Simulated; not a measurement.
`O=C([SiH3])[SiH](O)Cl` + `O[CH2][AlH][Cl]` → `[SiH3]O[CH2][AlH][Cl]` + `O=C[SiH](O)Cl`  (ligand exchange at the Si–C bond)

Computed with an electronic-structure code on PBE0-D4/def2-TZVP structures; ΔE is electronic, products minus reactants. CCSD(T)/CBS is the MP2 limit (def2-TZVPP, def2-QZVPP) plus CCSD(T) − MP2 in def2-TZVPP, frozen cores. Functionals use def2-TZVPP. B3LYP here is the variant with VWN-RPA as its local correlation; programs differ in this. Each species was taken in one conformer, which may not be the lowest.

Q: Is it downhill or uphill in electronic energy at CCSD(T)/CBS, and by how much? (Best estimate.)

A: The calculation gave: Downhill: ΔE = -113.3 kJ/mol.

Q: What do these levels give: PBE-D4, PBE0-D4, B3LYP-D4, B2PLYP, PBE, r2SCAN, PBE0, HF/def2-TZVPP, CCSD/def2-TZVPP, MP2/def2-QZVPP, SCS-MP2/def2-QZVPP, MP2/CBS(def2)? (An estimate is asked.)

A: the program gave: PBE-D4 -96.2, PBE0-D4 -104.8, B3LYP-D4 -106.6, B2PLYP -112.5, PBE -95.9, r2SCAN -111.6, PBE0 -104.7, HF/def2-TZVPP -123.8, CCSD/def2-TZVPP -116.8, MP2/def2-QZVPP -119.0, SCS-MP2/def2-QZVPP -120.2, MP2/CBS(def2) -117.9 kJ/mol.

Largest T1 diagnostic among the species: 0.014.

From PBE to PBE0 (25 % exact exchange), in def2-TZVPP and without D4, ΔE moves by −8.7 kJ/mol. In def2-TZVPP, CCSD(T) changes the Hartree–Fock value by +8.9 kJ/mol (the triples alone add +1.8 kJ/mol) and MP2 changes it by +4.2 kJ/mol.

Wall-clock times of runs on species here (8 to 11 atoms): PBE-D4/def2-TZVPP single point (4 runs), 2.1 to 2.5 s each; PBE0-D4/def2-TZVP vibrational analysis (3 runs), 94 s to 3.9 min each. They ran on 2 to 4 threads of various Arm Neoverse and Intel Xeon processors (where recorded). Some hosts were shared with other jobs. The program was a development build.
